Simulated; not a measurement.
Reaction (redistribution): `[O]=[W](=[O])([OH])[F]` + `C[O][Zn][F]` → `[O]=[W](=[O])([F])[F]` + `C[O][Zn][OH]`

Isolated molecules relaxed with PBE0-D4/def2-TZVP; ΔE leaves out vibrations. CCSD(T)/CBS is the MP2 limit (def2-TZVPP, def2-QZVPP) plus CCSD(T) − MP2 in def2-TZVPP, frozen cores. Functionals use def2-TZVPP. B3LYP here is the variant with VWN-RPA as its local correlation; programs differ in this. HSE06 is defined as in plane-wave codes. Elements past krypton have def2 core potentials. For W outer-core shells are correlated without core-valence functions, which leaves a few kJ/mol of doubt a bond. Scalar relativity is left out up to krypton. Each species was taken in one conformer, which may not be the lowest.

Question: Is it downhill or uphill in electronic energy at CCSD(T)/CBS, and by how much? (Estimate.)

Answer: the program gave: Uphill: ΔE = +16.8 kJ/mol.

Question: What do these levels give: LDA (SPW92), BLYP-D4, B3LYP-D4, PBE, B3LYP, HSE06, HF/def2-SVP, CCSD(T)/def2-SVP, MP2/def2-TZVPP, CCSD/def2-TZVPP, CCSD(T)/def2-TZVPP, HF/CBS(def2)? (An estimate is asked.)

Answer: the program gave: LDA (SPW92) 8.0, BLYP-D4 10.0, B3LYP-D4 13.7, PBE 7.7, B3LYP 12.5, HSE06 12.7, HF/def2-SVP 31.3, CCSD(T)/def2-SVP 20.6, MP2/def2-TZVPP 9.4, CCSD/def2-TZVPP 15.4, CCSD(T)/def2-TZVPP 13.0, HF/CBS(def2) 27.9 kJ/mol.

Largest T1 diagnostic among the species: 0.023, so the coupled-cluster value is less sure than usual.

From BLYP to BHLYP (50 % exact exchange), in def2-TZVPP and without D4, ΔE moves by +9.6 kJ/mol. In def2-TZVPP, CCSD(T) changes the Hartree–Fock value by −13.2 kJ/mol (the triples alone add −2.4 kJ/mol) and MP2 by −16.8 kJ/mol. Leaving LDA and LC-ωPBE aside and taking each functional with its dispersion term where it has one, the values, not all of them listed here, spread over 10.9 kJ/mol, from PBE-D4 to BHLYP-D4.

Wall-clock times of runs on species here (5 to 8 atoms): BLYP-D4/def2-TZVPP single point (4 runs), 1.4 to 32 s each on 2 to 4 threads; PBE0-D4/def2-TZVPP single point (4 runs), 1.5 to 9.6 s each on 2 to 4 threads; MP2/def2-QZVPP single point (2 runs), 7 to 7.5 s each on 4 threads; CCSD(T)/def2-TZVPP single point (2 runs), 31 to 95 s each on 4 threads. They ran on Arm Neoverse V1 or Arm Neoverse V2 (where recorded). Some hosts were shared, and the program was a development build.
